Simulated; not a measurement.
The numbers below are computed, except where a source is named.
Species: the einsteinium ion Es4+. Configuration: [Rn] 5f9. Level of theory: scalar-relativistic Kohn-Sham, PBEsol, spin-polarised, spherical densities, finite nucleus; open shells are filled with parallel spins first (spin-orbit coupling, left out, can overturn this in heavy ions); Fermi nuclear charge, rms radius 5.85 fm (estimated from 0.836 A^(1/3) + 0.57 fm) (a radial shooting solver on a logarithmic mesh with Libxc functionals).

Unscreened Slater integrals over Kohn-Sham orbitals (eV). They are taken over the spin-up orbitals.

\begin{tabular}{lr}
integral & value \\ \hline
F0(5f,5f) & 23.625 \\
F2(5f,5f) & 11.857 \\
F4(5f,5f) & 7.7844 \\
F6(5f,5f) & 5.7312 \\
F0(5f,6p) & 18.358 \\
F2(5f,6p) & 8.0206 \\
G2(5f,6p) & 4.9221 \\
G4(5f,6p) & 3.7117 \\
F0(5f,6s) & 21.098 \\
G3(5f,6s) & 6.4091 \\
F0(6p,6p) & 16.113 \\
F2(6p,6p) & 8.8661 \\
F0(6p,6s) & 17.545 \\
G1(6p,6s) & 10.852 \\
F0(6s,6s) & 19.678 \\
\end{tabular}

Derived for the open shells (J is the average intra-shell exchange parameter used in DFT+U). 5f: F4/F2 = 0.657, F6/F2 = 0.483, J = (286 F2 + 195 F4 + 250 F6)/6435 = 0.9855 eV.

Run time: the calculation behind this took 0.3 s on one thread (processor not recorded).
